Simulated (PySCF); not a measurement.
Stepwise substitution at one centre (B CH3-H). All species are isolated molecules in the gas phase. Strings in code marks are SMILES.

Computed with PBE-D3(BJ)/def2-TZVP in PySCF 2.14.0. All candidates: neutral, multiplicity 1. Excitations are Tamm–Dancoff values on a coarser integration grid. The basis has no diffuse functions, so Rydberg states are missing or too high.

```
Property              Result
-------------------  -------
S1 excitation (TDA)  5.49 eV
dipole moment         0.80 D
HOMO–LUMO gap        5.31 eV
```

Name which member has these values.
A) `CB(C)C`
B) `BC`
C) `CBC`

B, `BC`. The others give `CB(C)C`: 6.10 eV, 0.02 D, 5.93 eV; `CBC`: 5.76 eV, 0.46 D, 5.61 eV
